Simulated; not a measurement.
Reaction (cleavage of the Al–Al bond): `[CH3][Al]([OH])[AlH2]` + H₂S → `[CH3][Al]([OH])[SH]` + `[AlH3]`

Gas-phase electronic energies from the program, PBE0-D4/def2-TZVP geometries. CCSD(T)/CBS is the MP2 limit (def2-TZVPP, def2-QZVPP) plus CCSD(T) − MP2 in def2-TZVPP, frozen cores. This one scheme is used for every species. Functionals use def2-TZVPP. B3LYP here is the variant with VWN-RPA as its local correlation; programs differ in this. HSE06 is defined as in plane-wave codes. Each species was taken in one conformer, which may not be the lowest.

```
             level  ΔE (kJ/mol)  difference from CCSD(T)/CBS
            PBE-D4       -105.0                         13.9
         revPBE-D4       -107.9                         11.0
         r2SCAN-D4       -121.6                         -2.7
          B3LYP-D4       -119.3                         -0.4
        r2SCANh-D4       -122.3                         -3.4
          BHLYP-D4       -124.4                         -5.5
            B2PLYP       -121.2                         -2.3
              BLYP       -111.2                          7.7
             HSE06       -109.1                          9.8
         CAM-B3LYP       -120.3                         -1.4
           LC-ωPBE       -116.5                          2.4
SCS-MP2/def2-TZVPP       -125.2                         -6.3
   CCSD/def2-TZVPP       -116.4                          2.5
    MP2/def2-QZVPP       -130.6                        -11.7
     MP2/CBS(def2)       -131.9                        -13.0
    CCSD/CBS(def2)       -119.0                         -0.1
       CCSD(T)/CBS       -118.9                            0
```

Largest T1 diagnostic among the species: 0.012.

From PBE to PBE0 (25 % exact exchange), in def2-TZVPP and without D4, ΔE moves by −6.1 kJ/mol. The D4 term adds −3.4 kJ/mol with B3LYP and −1.7 kJ/mol with PBE0; it sums over pairs of atoms, weighted by their polarisabilities, and B3LYP, whose exchange is more repulsive, gets the larger term. Leaving LDA and LC-ωPBE aside and taking each functional with its dispersion term where it has one, the values, not all of them listed here, spread over 26.3 kJ/mol, from B97M-V to PBE-D4.

CCSD(T)/CBS has its own doubt, a few kJ/mol and more with outer-core shells, so smaller differences from it don't rank the levels.

Wall-clock times of runs on species here (3 to 10 atoms): revPBE-D4/def2-TZVPP single point (4 runs), 0.15 to 3.1 s each; B3LYP-D4/def2-TZVPP single point (4 runs), 0.25 to 8.5 s each; r2SCAN-D4/def2-TZVPP single point (4 runs), 0.45 to 6.5 s each; B97M-V/def2-TZVPP single point (4 runs), 0.55 to 13 s each; MP2/def2-QZVPP single point (2 runs), 26 s each; PBE0-D4/def2-TZVP vibrational analysis (4 runs), 2.9 s to 2.7 min each. They ran on 2 threads of Arm Neoverse V1 (where recorded). Some hosts were shared with other jobs. The program was a development build.
